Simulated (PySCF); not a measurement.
Lowest empty level (eV) of eight silicon and germanium compounds: PBE beside M06-2X, computed with PySCF for isolated molecules in the bases named; differences from unrounded values. The eight are the first of their class met in an unordered collection, after screening for sound electronic states; none was chosen by its value. Each molecule has one DFT geometry for both levels.

| molecule | basis | M06-2X | PBE | difference |
|---|---|---|---|---|
| Si(F)2(Me)(NCO) (C₂H₃F₂NOSi), SMILES C[Si](F)(F)N=C=O | def2-TZVP | 1.13 | -0.81 | -1.94 |
| C₂H₄ClNOSi, SMILES C1[Si@@](CN=1)(O)Cl | def2-TZVP | -0.18 | -2.31 | -2.13 |
| Si(F)2(OH)(OMe) (CH₄F₂O₂Si), SMILES CO[Si](O)(F)F | def2-TZVP | 1.01 | -0.56 | -1.57 |
| C₃H₈ClFSi, SMILES F[Si@H](Cl)CCC | def2-TZVP | 1.37 | -0.30 | -1.66 |
| C₂H₁₄Si₄, SMILES [SiH3]C([SiH3])C([SiH3])[SiH3] | def2-TZVP | 0.56 | -1.00 | -1.56 |
| C3H10FNSi, SMILES CC(C)(F)[SiH2]N | def2-TZVP | 1.13 | -0.36 | -1.49 |
| BrClFHOSi, SMILES Br[Si](F)(Cl)O | def2-TZVP | 0.51 | -1.37 | -1.88 |
| C2H4ClFOSi, SMILES [Si@H](F)(Cl)CC=O | def2-TZVP | -0.20 | -2.35 | -2.15 |

PBE lies below M06-2X in 8 and above it in 0 of the eight; the mean signed difference is -1.80 and the largest -2.15 eV.
